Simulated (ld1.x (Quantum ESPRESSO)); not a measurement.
## Transferability test, ultrasoft potential for Hf (Z = 72)

hafnium (Hf), ultrasoft, made with ld1.x (Quantum ESPRESSO) 7.5 (revPBE, fully relativistic). Core [Kr] 4d10, reference 4f14 5s2 5p6 5d2 6s2 6p0. Waves: 5s (bound): rcut 1.50, rcutus 1.90 bohr; 6s (bound): rcut 1.50, rcutus 1.90 bohr; 5p (bound): rcut 1.75, rcutus 2.05 bohr; 6p (bound, empty): rcut 1.75, rcutus 2.05 bohr; 5d (bound): rcut 1.30, rcutus 1.80 bohr; 5d channel at 0.45 Ry: rcut 1.30, rcutus 1.80 bohr; 4f (bound): rcut 1.20, rcutus 1.30 bohr; 4f channel at -0.15 Ry: rcut 1.20, rcutus 1.30 bohr. Local part: all-electron potential smoothed inside 1.65 bohr (lloc = -1). Core correction: none. Augmentation charge: PSQ, inside the norm-conserving radii.

Open shells are filled in proportion to 2j + 1 (rel_dist='average').

Energies are relative to the spin-unpolarised reference configuration 4f14 5s2 5p6 5d2 6s2 6p0; without spin polarisation the order of configurations can differ from experiment.

Its overlap operator is not positive definite in a basis up to 400 Ry (lowest eigenvalue p1/2 -0.16, p3/2 -0.04), so the file is unfit for use: the generalised eigenproblem breaks down once the basis is large enough, and its test numbers describe a broken file.

```json
{"valence configuration": "4f14 5s2 5p6 5d2 6s1 6p0", "charge": "+1", "ΔE all-electron (eV)": "7.907", "error AE − PS (meV)": "-0.4"}
{"valence configuration": "4f14 5s2 5p6 5d2 6s0 6p0", "charge": "+2", "ΔE all-electron (eV)": "21.940", "error AE − PS (meV)": "-1.6"}
{"valence configuration": "4f14 5s2 5p6 5d1 6s0 6p0", "charge": "+3", "ΔE all-electron (eV)": "43.604", "error AE − PS (meV)": "+0.7"}
{"valence configuration": "4f14 5s2 5p6 5d1 6s2 6p0", "charge": "+1", "ΔE all-electron (eV)": "6.441", "error AE − PS (meV)": "-0.9"}
{"valence configuration": "4f14 5s2 5p6 5d2 6s0 6p2", "charge": "0", "ΔE all-electron (eV)": "7.732", "error AE − PS (meV)": "-18"}
{"valence configuration": "4f14 5s2 5p6 5d2 6s1.5 6p0", "charge": "+0.5", "ΔE all-electron (eV)": "3.227", "error AE − PS (meV)": "-0.2"}
{"valence configuration": "4f14 5s2 5p6 5d0 6s0 6p0", "charge": "+4", "ΔE all-electron (eV)": "76.328", "error AE − PS (meV)": "+4.9"}
```

Levels in the configuration 4f14 5s2 5p6 5d2 6s1 6p0:

```json
{"level": "4f j=5/2", "all-electron (eV)": "-24.624", "pseudo (eV)": "-24.637"}
{"level": "4f j=7/2", "all-electron (eV)": "-22.880", "pseudo (eV)": "-22.893"}
{"level": "5s j=1/2", "all-electron (eV)": "-73.739", "pseudo (eV)": "-73.743"}
{"level": "5p j=1/2", "all-electron (eV)": "-48.028", "pseudo (eV)": "-48.029"}
{"level": "5p j=3/2", "all-electron (eV)": "-40.271", "pseudo (eV)": "-40.273"}
{"level": "5d j=3/2", "all-electron (eV)": "-9.434", "pseudo (eV)": "-9.433"}
{"level": "5d j=5/2", "all-electron (eV)": "-8.921", "pseudo (eV)": "-8.920"}
{"level": "6s j=1/2", "all-electron (eV)": "-10.867", "pseudo (eV)": "-10.868"}
```

The ghost test of this file was not conclusive.

Cost: the calculation behind this took 5.3 s on one thread (processor not recorded).
